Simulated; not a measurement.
Correlation energies from several functionals, in hartree. Species: In+ [Kr] 4d10 5s2; H 1s1; Fr [Rn] 7s1. All-electron calculation, non-relativistic Kohn-Sham, PBE, spin-polarised, spherical densities, point nucleus. Program: a radial shooting solver on a logarithmic mesh with Libxc functionals. Every spin shell is full or empty, so the densities are truly spherical. Functionals are evaluated on that one density, not self-consistently.

\begin{tabular}{lrrr}
functional & In+ & H & Fr \\ \hline
PW92 & -4.6153 & -0.021956 & -9.0781 \\
VWN5 & -4.6355 & -0.021915 & -9.1140 \\
PZ & -4.6136 & -0.022096 & -9.0887 \\
Chachiyo & -4.5543 & -0.021983 & -8.9815 \\
PBEsol & -2.9075 & -0.0076592 & -6.0040 \\
LYP & -2.4524 & 0 & -4.7038 \\
AM05 & -4.2978 & -0.019181 & -8.5643 \\
OP (B88) & -2.3799 & 0 & -4.6133 \\
TPSS & -2.5710 & 0 & -5.3647 \\
revTPSS & -2.6024 & 0 & -5.4103 \\
SCAN & -2.5692 & 0 & -5.3982 \\
r2SCAN & -2.5847 & 0 & -5.4187 \\
Tao-Mo & -2.4816 & 0 & -5.2494 \\
\end{tabular}

Cost: 3 timed runs behind this took 0.11 to 0.45 s of wall time each, on one thread (processor not recorded).
